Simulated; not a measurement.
Reading a saddle point

A first-order saddle point of AlNH$_{4}$Cl$_{2}$, closed shell, PBE0-D4/def2-TZVP, with one imaginary mode of 1229i cm⁻¹:

```
atom    x (Å)    y (Å)    z (Å)
 Al1  -0.6230  -0.3391  -0.4307
  N2   0.5804   0.2149   0.8791
 Cl3  -0.4317  -2.3318  -1.0362
 Cl4  -2.4760   0.6306  -0.4110
  H5   0.8362   0.6696  -0.4387
  H6   0.5112   0.6459  -1.3891
  H7   0.3376   0.9271   1.5551
  H8   1.2654  -0.4174   1.2714
```

Computed with an electronic-structure code (basis: def2-TZVPP and def2-QZVPP); correlated methods freeze the cores. Extrapolation: Hartree–Fock as exp(−7.88 √X), correlation as X^−2.97.

(1) Which contacts change along the imaginary mode, and what lies on either side? (Judge from chemistry; the calculation decides.)

(2) Which side is lower, and how far does the saddle lie above each? (To be estimated.)

No T1 diagnostic of these runs exceeds 0.010. The end structure is not quite a true minimum (one mode of 75i cm⁻¹).

Answers

(1) By the calculation: The step is AlNH₂Cl₂ ([NH2][Al]([Cl])[Cl]) + H₂ → AlHCl₂ ([Cl][AlH][Cl]) + NH₃ (still joined by a long Al–N bond), with the molecules in contact on both sides. Shortening one way: Al1–H6, N2–H5; lengthening the same way: Al1–N2, H5–H6.
```
  pair  one side (Å)  saddle (Å)  other side (Å)
Al1–H6          2.46        1.78            1.58
 N2–H5          2.85        1.42            1.02
Al1–N2          1.75        1.86            2.03
 H5–H6          0.75        1.00            2.89
```

(2) Computed: The side with Al1–H6, N2–H5 short is lower by 16.06 kcal/mol; the saddle lies 36.97 kcal/mol above it and 20.90 kcal/mol above the other (CCSD(T) at an estimated basis limit (MP2 extrapolated from triple and quadruple zeta, plus CCSD(T) − MP2 in triple zeta); electronic energies).

Labels in which every atom is bracketed show which atoms are joined, not bond orders.

For scale, one of the runs: CCSD(T)/def2-TZVPP, 213 basis functions, launched by `dft run in.yaml --threads 4 --pin off --events-out ev --progress --plain --max-ram 9574MiB`. The run took 45 s on 4 CPU threads of an Arm Neoverse V2 (shared host), with 2.8 GiB of host memory at its peak.
